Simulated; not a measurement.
Bh II, 106 electrons, occupied as [Rn] 5f14 6d4 7s2. Calculated with a radial shooting solver on a logarithmic mesh with Libxc functionals: Dirac Kohn-Sham, BLYP, spin-unpolarised, spherical densities, point nucleus; open shells fill j = l - 1/2 first.

Radial electron density D(r) = 4 pi r^2 rho(r):

r (bohr),D(r) (e/bohr)
0.002324,123.6
0.002706,137.6
0.003176,151.8
0.003727,164.7
0.004373,175.3
0.005132,182.7
0.006022,185.9
0.007067,184.7
0.008294,179.5
0.009733,171.5
0.01142,163.1
0.0134,157.7
0.01573,158.2
0.01846,166.4
0.02166,181.5
0.02542,199.0
0.02983,212.0
0.035,214.1
0.04108,203.8
0.04821,187.3
0.05657,176.9
0.06639,182.1
0.07728,199.5
0.09069,215.1
0.1064,209.9
0.1249,182.5
0.1466,153.8
0.172,147.0
0.2018,160.0
0.2369,165.3
0.278,142.6
0.3262,102.7
0.3828,72.85
0.4492,64.25
0.5271,64.91
0.6186,60.46
0.726,49.17
0.8519,36.72
0.9997,26.65
1.173,18.96
1.377,12.94
1.616,8.484
1.896,5.503
2.207,3.685
2.59,2.381
3.04,1.425
3.567,0.7411
4.186,0.3187
4.912,0.1084
5.765,0.02774
6.765,0.005111
7.939,0.0006496

D(r) has 5 maxima, at r = 0.00627, 0.0331, 0.0952, 0.228, 0.523 bohr, and minima at 0.0144, 0.0584, 0.165, 0.456 bohr, inside which lie 2.19, 10.64, 30.34, 63.73 electrons.

Cost: the run behind this took 0.16 s on one thread (processor not recorded).
